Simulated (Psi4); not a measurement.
C2H5S, doublet, geometry from GFN2-xTB; HF/3-21G (Psi4).

Starting point, a job that works:

Psi4 was given this input:
```
memory 2 GB

molecule mol {
0 2
C     0.005961    1.318105   -0.607329
S    -0.171148    0.115116    0.583727
C     0.222020   -1.373632   -0.385197
H     0.710619    1.157904   -1.399658
H    -0.226497    2.316277   -0.297022
H     0.132268   -2.225304    0.280552
H    -0.483491   -1.459379   -1.206035
H     1.237578   -1.298185   -0.762312
}

set {
  basis 3-21g
  reference uhf
}

energy('scf')
print_variables()
```

It converges to -473.70997 Eh.

Edit:
```diff
 molecule mol {
-0 2
+0 4
```

Q: What happens when this is run?

A: The multiplicity was typed as 4. The run ends without an error, but with the wrong result: -473.46175 Eh against -473.70997 Eh for the correct input (155.8 kcal/mol). Signs: <S^2> 3.77 in place of 0.76.

Edit:
```diff
-}
```

Q: What does the program do after this edit?

A: The molecule block isn't closed. The program stops before any SCF cycle: `SyntaxError: '{' was never closed`.

Edit:
```diff
-energy('scf')
+Energy('scf')
 print_variables()
```

Q: What does the program do after this edit?

A: The driver's name is misspelt. The program stops before any SCF cycle: `NameError: name 'Energy' is not defined`.

Edit:
```diff
   reference uhf
+  maxiter 2
 }
```

Q: Predict the outcome of the edited job.

A: maxiter is too small. The run doesn't converge: `Could not converge SCF iterations in 2 iterations.`.
